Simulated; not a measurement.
Values are calculated unless marked as measured or tabulated.
Question: Isoelectronic series with 21 electrons, each ion in its NIST ground configuration. Level of theory: scalar-relativistic Kohn-Sham, LDA (Slater exchange, Perdew-Wang correlation), spin-unpolarised, spherical densities, point nucleus (a radial shooting solver on a logarithmic mesh with Libxc functionals). Total energies (hartree) and mean radii <r> (bohr) (* marks an orbital that is empty in some or all of the ions):

| ion | configuration | E (hartree) | 3d | 4s* | 3p |
|---|---|---|---|---|---|
| Sc | [Ar] 3d1 4s2 | -762.31987 | 1.855 | 3.686 | 1.171 |
| Cu8+ | [Ar] 3d3 | -1629.34133 | 0.6702 | 1.505 | 0.6757 |
| Rb16+ | [Ar] 3d3 | -2848.19961 | 0.4315 | 0.9715 | 0.4665 |
| Rh24+ | [Ar] 3d3 | -4429.19343 | 0.3213 | 0.7203 | 0.3559 |
| I32+ | [Ar] 3d3 | -6387.75479 | 0.2564 | 0.5712 | 0.2871 |
| Pm40+ | [Ar] 3d3 | -8744.3839 | 0.2133 | 0.4714 | 0.2399 |
| Tm48+ | [Ar] 3d3 | -11525.9087 | 0.1824 | 0.3993 | 0.2055 |
| At64+ | [Ar] 3d3 | -18516.4252 | 0.1411 | 0.3010 | 0.1583 |
| Np72+ | [Ar] 3d3 | -22837.2108 | 0.1266 | 0.2653 | 0.1413 |
| Md80+ | [Ar] 3d3 | -27823.1720 | 0.1146 | 0.2351 | 0.1272 |
| Mt88+ | [Ar] 3d3 | -33618.4240 | 0.1045 | 0.2089 | 0.1152 |

Estimate the row of Ir56+ ([Ar] 3d3).

Answer: E (hartree) -14767.5690; 3d 0.1593; 4s* 0.3445; 3p 0.1792.

Time and hardware: 12 timed runs behind this needed 0.08 to 0.1 s of wall time each (median 0.09 s), on one thread (processor not recorded).
